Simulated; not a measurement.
Basis sets compared for ZnMeEt (C₃H₈Zn). Charge 0, multiplicity 1. Geometry r2SCAN-D4/def2-SVP. The program on 4 threads of Arm Neoverse V1 on a shared host; times are rough, and most runs start from earlier orbitals.

```xyz
12

Zn    0.096    0.317   -0.774
C    -0.117    1.843   -1.948
H     0.476    2.708   -1.605
H    -1.169    2.170   -2.006
H     0.210    1.613   -2.977
C     0.312   -1.221    0.400
C    -0.144   -1.002    1.847
H     1.377   -1.525    0.384
H    -0.235   -2.076   -0.041
H    -0.001   -1.901    2.473
H     0.411   -0.184    2.338
H    -1.214   -0.740    1.910
```

Binding counts from free atoms (Zn singlet, C triplet, H doublet) in the same basis, without a counterpoise term.

```json
{"level": "PBE-D4/def2-SVP", "functions": "113", "energy (Eh)": "-1897.7265", "HOMO (eV)": "-5.54", "LUMO (eV)": "-0.21", "binding per atom (eV)": "3.70", "wall time": "1.1 s"}
{"level": "PBE0-D4/def2-SVP", "functions": "113", "energy (Eh)": "-1897.7801", "HOMO (eV)": "-6.71", "LUMO (eV)": "0.48", "binding per atom (eV)": "3.66", "wall time": "1.3 s"}
```

Estimate the rows for PBE-D4/def2-TZVP, PBE0-D4/def2-TZVP.


| level | functions | energy (Eh) | HOMO (eV) | LUMO (eV) | binding per atom (eV) | wall time |
| --- | --- | --- | --- | --- | --- | --- |
| PBE-D4/def2-TZVP | 189 | -1898.1234 | -5.69 | -0.69 | 3.65 | 1.7 s |
| PBE0-D4/def2-TZVP | 189 | -1898.1628 | -6.80 | 0.05 | 3.62 | 2.5 s |
